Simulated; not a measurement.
Reactions of `FC=[C](F)[AlH2]`.

Isolated molecules relaxed with PBE0-D4/def2-TZVP; ΔE leaves out vibrations. CCSD(T)/CBS adds triple-zeta CCSD(T) − MP2 to the extrapolated MP2 energy (def2 sets, frozen cores). This one scheme is used for every species, atoms too. Double bonds are as drawn, so ΔE can hold a change between cis and trans. No spin–orbit coupling; open shells (•) take unrestricted orbitals. Spin–orbit coupling would lower the free atoms: a little for Al, C, F. def2 core potentials past Kr. For Br, I outer-core shells are correlated without core-valence functions, so the limit isn't a true one: a few kJ/mol of doubt a bond, and 10 to 20 or more in all where bonds break to atoms. Scalar relativity is left out up to krypton. One conformer a species, not always the lowest. Close contacts that the SMILES don't draw, and that count in the energies: H···Al 2.01 Å in `[AlH2][S][AlH][SiH3]`.

Question: Order these by ΔE at CCSD(T)/CBS, lowest first. (Estimate.)
A. `F/C=[C](\F)[AlH2]` → `C=[CH][Al]([F])[F]`
B. `F/C=[C](\F)[AlH2]` + CH₄ → `C/[C]([AlH2])=C\F` + H–F
C. `F/C=[C](\F)[AlH2]` + H₂ → `F/C=[CH]/[AlH2]` + H–F
D. `F/C=[C](\F)[AlH2]` + `[CH2]1[NH][AlH]1` → `[AlH2][N]1[CH2][AlH]1` + `F/C=C/F`
E. `F/C=[C](\F)[AlH2]` → Al• + 2 C• + 2 F• + 3 H•
F. `F/C=[C](\F)[AlH2]` + HBr → `F/C=C(\F)Br` + `[AlH3]`
G. `F/C=[C](\F)[AlH2]` + `[SiH3][AlH][SH]` → `[AlH2][S][AlH][SiH3]` + `F/C=C/F`
H. `F/C=[C](\F)[AlH2]` + HI → `F/C=C(/F)I` + `[AlH3]`

Answer: A (-131.4 kcal/mol), C (-30.8 kcal/mol), G (-25.7 kcal/mol), D (-20.4 kcal/mol), B (-14.7 kcal/mol), H (+19.4 kcal/mol), F (+21.9 kcal/mol), E (+680.9 kcal/mol).

Largest T1 diagnostic: 0.018, for Al•.

Wall times of runs on species here (2 to 11 atoms): PBE0-D4/def2-TZVP relaxation (17 runs), 0.15 s to 2.3 min each; PBE0-D4/def2-TZVP vibrational analysis (15 runs), 0.15 s to 4.4 min each. They ran on 2 to 4 threads of various AMD EPYC, Arm Neoverse and Intel Xeon processors (where recorded). Some hosts were shared with other jobs. The program was a development build.
